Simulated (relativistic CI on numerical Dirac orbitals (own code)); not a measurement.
# Forbidden transitions in Mt LII

Computed by Dirac-Coulomb-Breit CI, orbitals from a KLI potential per configuration, model QED, unscaled Slater integrals (own radial code, finite nucleus).

Configurations in the expansion (outside the closed core [Ar] 3d10): 4s2.4p6.4d10.4f12, 4s2.4p6.4d9.4f13, 4s2.4p6.4d10.4f11.5s, 4s2.4p6.4d8.4f14, 4s2.4p6.4d10.4f10.5s2, 4s2.4p5.4d10.4f13, 4s2.4p6.4d10.4f11.5p, 4s2.4p6.4d10.4f10.5s.5p, 4s2.4p6.4d9.4f12.5s, 4s2.4p4.4d10.4f14, 4s2.4p6.4d8.4f13.5s, 4s.4p6.4d10.4f13, 4s2.4p6.4d10.4f11.5f, 4s2.4p5.4d10.4f11.5s2, 4p6.4d10.4f14, 4s.4p6.4d9.4f14. Levels of other configurations are missing.

```
λ vac (nm)                            Lower                            Upper  Type   A (s⁻¹)  log gf
    28.369       4s2.4p6.4d10.4f12 3H_6 [1]       4s2.4p6.4d10.4f12 1I_6 [9]    M1  9.44e+04   -4.83
    30.688  4s2.4p6.4d10.4f11.5s 5I°_8 [14]  4s2.4p6.4d10.4f11.5s 3K°_8 [32]    M1  2.25e+05   -4.27
    30.805  4s2.4p6.4d10.4f11.5s 3K°_8 [32]  4s2.4p6.4d10.4f11.5s 1L°_8 [77]    M1  2.04e+05   -4.31
    31.946  4s2.4p6.4d10.4f11.5s 3I°_7 [15]  4s2.4p6.4d10.4f11.5s 3K°_7 [36]    M1  2.10e+05   -4.32
    33.036       4s2.4p6.4d10.4f12 3F_3 [7]      4s2.4p6.4d10.4f12 1D_2 [12]    M1  4.25e+05   -4.46
    35.897  4s2.4p6.4d10.4f11.5s 3H°_6 [18]  4s2.4p6.4d10.4f11.5s 5G°_5 [38]    M1  3.01e+05   -4.19
    36.350       4s2.4p6.4d10.4f12 3H_5 [5]      4s2.4p6.4d10.4f12 3H_4 [11]    M1  4.73e+05   -4.07
    36.400  4s2.4p6.4d10.4f11.5s 3G°_5 [19]  4s2.4p6.4d10.4f11.5s 3G°_4 [40]    M1  2.77e+05   -4.31
    36.574  4s2.4p6.4d10.4f11.5s 3G°_5 [16]  4s2.4p6.4d10.4f11.5s 5F°_4 [31]    M1  3.33e+05   -4.22
    36.733  4s2.4p6.4d10.4f11.5s 5I°_6 [27]  4s2.4p6.4d10.4f11.5s 5I°_5 [60]    M1  7.27e+05   -3.79
    37.376       4s2.4p6.4d10.4f12 3F_4 [2]       4s2.4p6.4d10.4f12 3F_3 [7]    M1  2.96e+05   -4.36
    38.064  4s2.4p6.4d10.4f11.5s 3F°_4 [17]  4s2.4p6.4d10.4f11.5s 3G°_3 [34]    M1  3.40e+05   -4.29
    38.209       4s2.4p6.4d10.4f12 3F_4 [2]       4s2.4p6.4d10.4f12 1G_4 [6]    M1  1.79e+05   -4.45
    38.450       4s2.4p6.4d10.4f12 1D_2 [3]       4s2.4p6.4d10.4f12 3P_2 [8]    M1  2.41e+05   -4.57
    38.667  4s2.4p6.4d10.4f11.5s 5I°_8 [14]  4s2.4p6.4d10.4f11.5s 5I°_7 [26]    M1  4.89e+05   -3.78
    38.957       4s2.4p6.4d10.4f12 3H_6 [1]       4s2.4p6.4d10.4f12 3H_5 [5]    M1  4.12e+05   -3.99
    39.338       4s2.4p6.4d10.4f12 1G_4 [6]      4s2.4p6.4d10.4f12 3H_4 [11]    M1  1.11e+05   -4.63
    39.380  4s2.4p6.4d10.4f11.5s 3G°_5 [16]  4s2.4p6.4d10.4f11.5s 5F°_5 [28]    M1  2.28e+05   -4.23
    40.789  4s2.4p6.4d10.4f11.5s 3I°_7 [15]  4s2.4p6.4d10.4f11.5s 5I°_6 [27]    M1  4.67e+05   -3.82
    41.145  4s2.4p6.4d10.4f11.5s 3F°_4 [17]  4s2.4p6.4d10.4f11.5s 3H°_4 [29]    M1  2.05e+05   -4.33
```

Terms are leading LS components. Brackets give the number of a level in order of energy, since labels repeat. The list gives strong lines, with weight on those to low levels, among the lowest 200 of 2843 levels, so that lines to higher ones, which can be the strongest, are missing. Levels whose partners in the same complex of configurations lie outside the list can be far off, and so can their lines. Rates are taken at the computed energies, electric ones in the length gauge.

At this charge energies of transitions that change n are usually good to better than 1 %, and those within a shell (Δn = 0) to a few per cent.

From the table, what is the radiative lifetime of 4s2.4p6.4d10.4f12 3H_4?

The listed rates from this level add up to about 5.84e+05 s⁻¹, 98 % of its decay; with all channels τ = 1.68e-06 s.

LS names give the leading component of a level, which can be under half, so a name can repeat, a term be missing and a line seem to break the LS rules.

Timing: the calculation behind this took 3.5 s of wall time on one thread (processor not recorded).
